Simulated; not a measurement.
`C[SiH2]B(N)F` + HCl → `NB(F)Cl` + `C[SiH3]`  (cleavage of the B–Si bond)

Isolated molecules relaxed with PBE0-D4/def2-TZVP; ΔE leaves out vibrations. CCSD(T)/CBS is the MP2 limit (def2-TZVPP, def2-QZVPP) plus CCSD(T) − MP2 in def2-TZVPP, frozen cores. This one scheme is used for every species. DFT in def2-TZVPP. Each species was taken in one conformer, which may not be the lowest.

```json
{"level": "LDA (SPW92)", "ΔE (kJ/mol)": "-100.9"}
{"level": "r2SCANh", "ΔE (kJ/mol)": "-111.1"}
{"level": "CCSD(T)/def2-SVP", "ΔE (kJ/mol)": "-118.4"}
{"level": "HF/def2-TZVPP", "ΔE (kJ/mol)": "-123.6"}
```

**Question.** What does CCSD(T)/CBS give? (Estimate.)

**Answer.** The calculation gave: -104.5 kJ/mol. The listed levels differ from it by 3.6, -6.6, -13.9, -19.1 kJ/mol.

**Question.** What do rigid-rotor, harmonic-oscillator terms from PBE0-D4/def2-TZVP frequencies (298.15 K, 1 bar) make of the CCSD(T)/CBS value? (An estimate is asked.)

**Answer.** The calculation gave: ΔZPE = +3.9 kJ/mol, ΔH = -104.3 kJ/mol, ΔS = 0 J/(mol·K), ΔG = -104.2 kJ/mol. Modes under 50 cm⁻¹ make the entropy rough.

Largest T1 diagnostic among the species: 0.012.

In def2-TZVPP, CCSD(T) changes the Hartree–Fock value by +18.3 kJ/mol (the triples alone add +1.6 kJ/mol) and MP2 changes it by +10.4 kJ/mol. At CCSD(T), def2-SVP lies −13.9 kJ/mol from the extrapolated value and def2-TZVPP −0.8 kJ/mol.

CCSD(T)/CBS has its own doubt, a few kJ/mol and more with outer-core shells, so smaller differences from it don't rank the levels.

Wall times of runs on species here (2 to 12 atoms): CCSD(T)/def2-QZVPP single point, 0.95 s on 2 threads; CCSD(T)/def2-SVP single point (4 runs), 0.1 to 3.7 s each on 2 to 4 threads; MP2/def2-QZVPP single point (2 runs), 17 to 21 s each on 2 to 4 threads; PBE0-D4/def2-TZVP vibrational analysis (4 runs), 1.5 s to 2 min each on 2 to 4 threads. They ran on Arm Neoverse V2 or Intel Xeon Platinum 8375C (where recorded). Some hosts were shared, and the program was a development build.
